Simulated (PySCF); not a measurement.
Q: Give a PBE0-D3(BJ)/def2-SVP geometry of `[GeH3][GeH2][GeH2][CH]1CCC1`.

A: 
```xyz
21
C4H14Ge3 angstrom
Ge     2.7269    0.2269    1.1041
Ge     1.6422    1.3815   -0.7320
Ge     0.2202   -0.0852   -2.0449
C     -1.3083   -0.7464   -1.0044
C     -2.1302    0.3574   -0.2933
C     -1.4336   -0.0136    1.0298
C     -0.9553   -1.3286    0.3863
H      1.7332   -0.0345    2.2522
H      3.2705   -1.1326    0.6203
H      3.9040    1.0517    1.6603
H      0.8283    2.5686   -0.1727
H      2.7397    1.9695   -1.6453
H     -0.2937    0.6837   -3.2828
H      1.0775   -1.2753   -2.5310
H     -1.8813   -1.4144   -1.6671
H     -2.0194    1.3957   -0.6458
H     -3.2055    0.1202   -0.2815
H     -0.5979    0.6642    1.2631
H     -2.0619   -0.0910    1.9293
H      0.0864   -1.6379    0.5758
H     -1.6048   -2.1790    0.6460
```

Orientation and origin are arbitrary. Atoms count from 1 in this order. Ge1 (germanium bonded to Ge and 3 H) is tetrahedral (angles from 108.2° to 111.1°). Ge3 (germanium bonded to C, Ge and 2 H) is tetrahedral (angles from 108.1° to 111.9°). The 4-membered ring C4–C5–C6–C7 has internal angles of 88.7° to 89.3°; it is puckered, 0.10 Å rms from its mean plane, widest ring torsion 15°. Ge2 (germanium bonded to 2 Ge and 2 H) is tetrahedral (angles from 107.2° to 112.6°).

Bonds between heavy atoms (Å): Ge1–Ge2 2.425, Ge2–Ge3 2.428, Ge3–C4 1.964, C4–C5 1.549, C5–C6 1.541, C6–C7 1.540, C4–C7 1.548.

Method used: PBE0-D3(BJ)/def2-SVP geometry optimisation, gas phase (PySCF 2.14.0).

Point group: C1 (no symmetry element, even within 0.4 Å). PBE0-D3(BJ)/def2-SVP frequencies: not computed here. The numbers are those of one conformer (Ge1–Ge2–Ge3–C4 65°, Ge2–Ge3–C4–C5 52°, Ge3–C4–C5–C6 -102°, C4–C5–C6–C7 -15°, C5–C6–C7–C4 15°, Ge3–C4–C7–C6 102°).

Time: 5.8 min wall; peak memory 1.5 GiB. Hardware: Arm Neoverse V2, one thread (shared host). That covers the optimisation of the geometry.
